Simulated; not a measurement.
Consider the substitution at a C–O bond: `COC(=N)Cl` + `[OH][Ge]([OH])([SiH3])[Cl]` → `C[O][Ge]([OH])([SiH3])[Cl]` + `N=C(O)Cl`.

Isolated molecules relaxed with PBE0-D4/def2-TZVP; ΔE leaves out vibrations. CCSD(T)/CBS adds triple-zeta CCSD(T) − MP2 to the extrapolated MP2 energy (def2 sets, frozen cores). DFT in def2-TZVPP. For Ge outer-core shells are correlated without core-valence functions, which leaves a few kJ/mol of doubt a bond. Scalar relativity is left out up to krypton. Each species was taken in one conformer, which may not be the lowest.

`COC(=N)Cl`:

Cartesian coordinates in Å:
```
C 0.048 -0.888 0.770
O -0.876 0.063 0.269
C -0.409 0.908 -0.655
N 0.726 1.018 -1.173
Cl -1.683 1.971 -1.127
H -0.500 -1.479 1.498
H 0.891 -0.393 1.261
H 0.413 -1.538 -0.030
H 1.389 0.338 -0.814
```

`[OH][Ge]([OH])([SiH3])[Cl]`:

Cartesian coordinates in Å:
```
O -0.837 1.841 0.381
Ge 0.304 0.522 0.137
O 1.128 0.276 1.686
Si -0.855 -1.360 -0.743
Cl 1.875 1.150 -1.226
H -0.476 2.538 0.937
H 2.082 0.217 1.581
H -1.493 -0.956 -2.019
H -1.872 -1.798 0.243
H 0.144 -2.431 -0.975
```

`C[O][Ge]([OH])([SiH3])[Cl]`:

```xyz
13

C    -1.007    0.083    1.913
O    -1.053   -0.670    0.719
Ge   -0.353   -0.050   -0.781
O    -0.978   -1.116   -2.033
Si    2.023    0.056   -0.891
Cl   -1.175    1.944   -1.041
H    -1.539   -0.483    2.680
H    -1.492    1.058    1.798
H     0.022    0.243    2.258
H    -1.910   -1.318   -1.904
H     2.403    0.668   -2.186
H     2.485    0.901    0.237
H     2.575   -1.315   -0.768
```

`N=C(O)Cl`:

```xyz
6

N     0.579   -0.435   -0.809
C     0.014    0.066    0.187
O    -1.278    0.380    0.222
Cl    0.755    0.459    1.708
H     1.565   -0.611   -0.662
H    -1.635    0.141   -0.645
```

```json
{"level": "PBE-D4", "ΔE (kJ/mol)": "-8.0"}
{"level": "B2PLYP", "ΔE (kJ/mol)": "-5.4"}
```

(1) What does CCSD(T)/CBS give? (Best estimate.)

Largest T1 diagnostic among the species: 0.013.

Answers

(1) Computed: -4.9 kJ/mol. The listed levels differ from it by -3.1, -0.5 kJ/mol.

CCSD(T)/CBS has its own doubt, a few kJ/mol and more with outer-core shells, so smaller differences from it don't rank the levels.

Wall times of runs on species here (6 to 13 atoms): PBE-D4/def2-TZVPP single point (4 runs), 1.8 to 6.5 s each on 2 to 4 threads, plus one NVIDIA H100 GPU for one of the runs; PBE0-D4/def2-TZVPP single point (4 runs), 2 to 10 s each on 2 to 4 threads, plus one NVIDIA H100 GPU for one of the runs; CCSD(T)/def2-TZVPP single point (4 runs), 17 s to 5.5 min each on 2 to 4 threads, plus one NVIDIA H100 GPU for one of the runs; PBE0-D4/def2-TZVP vibrational analysis (3 runs), 58 s to 3.6 min each on 2 to 4 threads. They ran on AMD EPYC 7R13 or Arm Neoverse V1. The hosts and some GPUs were shared with other jobs. The program was a development build.
